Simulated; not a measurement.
Ideal-gas functions of C$_{3}$H$_{4}$OSi (`C#CC(=O)[SiH3]`) at 500 K and 1 bar, from a frequency run at PBE0-D4/def2-TZVP.

Molar mass 84.15 g/mol, point group Cs (symmetry number 1), electronic degeneracy 1, moments of inertia 80.075, 174.909, 249.077 u Å². Harmonic wavenumbers (cm⁻¹, unscaled): 53, 121, 214, 290, 427, 455, 599, 679, 683, 723, 751, 884, 932, 933, 1044, 1733, 2197, 2231, 2241, 2266, 3472.

Use S(trans) = R[1.5 ln M + 2.5 ln T − 1.1517]; rotational temperatures θ = 24.2544 K / I; S(rot) = R[ln(√π/σ · √(T³/θAθBθC)) + 1.5]; for each mode x = 1.438777 ν̃/T, S = R[x/(eˣ − 1) − ln(1 − e⁻ˣ)] and H = RT x/(eˣ − 1); 1 cm⁻¹ = 0.0119627 kJ/mol; R = 8.31446 J/(mol·K).

Task: By hand: the entropy, in J/(mol·K).

Result: Translation 174.9. Rotation: θ = 0.3029, 0.1387, 0.0974 K, giving 117.6. Vibration, mode by mode: 23.96, 17.13, 12.48, 10.06, 7.11, 6.64, 4.75, 3.95, 3.92, 3.58, 3.36, 2.48, 2.23, 2.22, 1.73, 0.34, 0.11, 0.10, 0.10, 0.09, 0.00, in all 106.3. Electronic 0.0. Sum 398.8 J/(mol·K).

Task: By hand: H − E and G − E in kJ/mol, counted from the electronic energy.

Result: Zero-point energy ½ × 22928 × 0.0119627 = 137.1; thermal vibration 27.3; translation, rotation and pV give 4 RT = 16.6. H − E = 181.0 kJ/mol, and G − E = 181.0 − 500 × 398.8/1000 = -18.4 kJ/mol.

Vibration gives 27 % of the entropy, 41.1 J/(mol·K) of it from the modes under 150 cm⁻¹: soft modes count most, and the harmonic formula is weakest for them.

Wall-clock times of runs on this molecule (9 atoms): PBE0-D4/def2-TZVP relaxation, 68 s; PBE0-D4/def2-TZVP vibrational analysis, 3 min. They ran on 2 threads of Arm Neoverse V1. The hosts were shared, and the program was a development build.
